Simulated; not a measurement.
CH$_{4}$AlClO$_{2}$ at its PBE0-D4/def2-TZVP geometry, where that method's forces vanish. Total charge 0; spin multiplicity 1. The bonds changed during the relaxation, so this is another structure than the one it started from.

| atom | x (Å) | y (Å) | z (Å) |
| --- | --- | --- | --- |
| O1 | -1.5851 | 1.4977 | 1.0800 |
| C2 | -0.8741 | 0.4874 | 0.6710 |
| Cl3 | 0.3422 | -2.4739 | 0.2487 |
| O4 | 0.0200 | 0.6010 | -0.1517 |
| Al5 | 1.1737 | -0.8183 | -0.8647 |
| H6 | -1.2859 | 2.3065 | 0.6329 |
| H7 | -1.1466 | -0.4674 | 1.1269 |
| H8 | 2.5919 | -0.3374 | -0.3485 |
| H9 | 0.7639 | -0.7955 | -2.3946 |

For each bond, give half the difference of the two atoms' forces along it (eV/Å; positive pushes the atoms apart) under PBE-D4, r2SCAN-D4, B3LYP-D4, ωB97M-V in def2-TZVPP. (An estimate is asked.)

Computed: 
```tsv
bond	length (Å)	PBE-D4	r2SCAN-D4	B3LYP-D4	ωB97M-V
O1–C2	1.301	0.44	0.26	0.26	0.21
O1–H6	0.971	0.35	-0.01	-0.04	-0.11
C2–O4	1.220	0.78	0.38	0.20	0.11
C2–H7	1.093	-0.19	-0.21	-0.23	-0.22
Cl3–Al5	2.161	0.11	0.01	0.18	0.12
O4–Al5	1.963	-0.23	-0.19	-0.03	0.07
Al5–H8	1.584	0.03	-0.01	-0.11	-0.14
Al5–H9	1.584	0.03	-0.01	-0.11	-0.14
```

B3LYP here is the variant with VWN-RPA as its local correlation; programs differ in this.

Wall-clock times of runs on this molecule (9 atoms): PBE-D4/def2-TZVPP single point, 1.7 s; r2SCAN-D4/def2-TZVPP single point, 3.1 s; wB97M-V/def2-TZVPP single point, 7 s; PBE0-D4/def2-TZVP vibrational analysis, 95 s. They ran on 4 threads of AMD EPYC 7B13. The hosts were shared, so the times are rough. The program was a development build.
